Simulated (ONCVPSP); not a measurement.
## Which change was made? (Pu, ONCV)

plutonium, optimised norm-conserving Vanderbilt (ONCV), made with ONCVPSP 4.0.1 (PBEsol, scalar-relativistic). Core [Xe] 4f14 5d10, reference 5f6 6s2 6p6 7s1.75 7p0.25. Waves: 6s+7s: rc 2.00 bohr, ncon 4, nbas 8, qcut 5.6 1/bohr, 2 projectors; 6p+7p: rc 3.35 bohr, ncon 4, nbas 8, qcut 4.7 1/bohr, 2 projectors; d scattering state at 0.16 Ha: rc 2.55 bohr, ncon 4, nbas 7, qcut 4.5 1/bohr, 2 projectors, debl 0.5 Ha; 5f: rc 1.20 bohr, ncon 4, nbas 8, qcut 10.6 1/bohr, 3 projectors, debl 0.5 Ha. Local part: polynomial inside 1.15 bohr (lpopt 5, dvloc0 0 Ha). Core correction: none.

In the d channel the program set the typed energies aside and used 0.050, 0.550 Ha.

Cutoffs, loose and tight: the cutoffs (Ha) at which the residual kinetic energy of the hardest occupied pseudo-wave falls to 1 and 0.1 mHa per electron. They do not see the model core or the augmentation charge, which bear on the density cutoff. Test errors are all-electron minus pseudo excitation energies from the reference, over the configurations 5f6 6s2 6p6 7s2 7p0; 5f6 6s2 6p6 7s1 7p0; 5f6 6s2 6p6 7s0 7p0; 5f6 6s2 6p6 7s1 7p1; variants that change the core or the reference have their own tests.

The base gives: outcome: generated, projector energies reset by the program; cutoff, loose: 55 Ha; cutoff, tight: 160 Ha; bound ghosts: s, p, f; GHOST(+) flags above zero: d; largest test error (meV): -12.

Question: After one change the result is: outcome: generated, projector energies reset by the program; cutoff, loose: 55 Ha; cutoff, tight: 160 Ha; bound ghosts: s, p, f; GHOST(+) flags above zero: d; largest test error (meV): -21. Which change was it?
A. s: qcut 7.9
B. core [Xe] 4f14, valence charge 26; reference 5d10 5f6 6s2 6p6 7s1; waves now 6s+7s: rc 2.70 bohr, ncon 4, nbas 8, qcut 4.3 1/bohr, 2 projectors; 6p: rc 2.85 bohr, ncon 5, nbas 8, qcut 4.9 1/bohr, 2 projectors, debl 1.2 Ha; 5d: rc 1.15 bohr, ncon 4, nbas 9, qcut 15.2 1/bohr, 3 projectors, debl 2.3 Ha; 5f: rc 1.15 bohr, ncon 5, nbas 8, qcut 9.8 1/bohr, local; local potential the f channel
C. p: qcut 2.9

Answer: C. The others give: core [Xe] 4f14, valence charge 26; reference 5d10 5f6 6s2 6p6 7s1; waves now 6s+7s: rc 2.70 bohr, ncon 4, nbas 8, qcut 4.3 1/bohr, 2 projectors; 6p: rc 2.85 bohr, ncon 5, nbas 8, qcut 4.9 1/bohr, 2 projectors, debl 1.2 Ha; 5d: rc 1.15 bohr, ncon 4, nbas 9, qcut 15.2 1/bohr, 3 projectors, debl 2.3 Ha; 5f: rc 1.15 bohr, ncon 5, nbas 8, qcut 9.8 1/bohr, local; local potential the f channel → outcome: generated, projector energies reset by the program; cutoff, loose: 153 Ha; cutoff, tight: 188 Ha; bound ghosts: s, p; GHOST(+) flags above zero: s; largest test error (meV): +80 | s: qcut 7.9 → outcome: failed: ERROR pspot: first pseudo wave function has node, program will stop.

Timing: 4 timed runs behind this (1 unconverged or failed) lasted 0.32 to 7.5 s of wall time each, on one thread (processor not recorded).
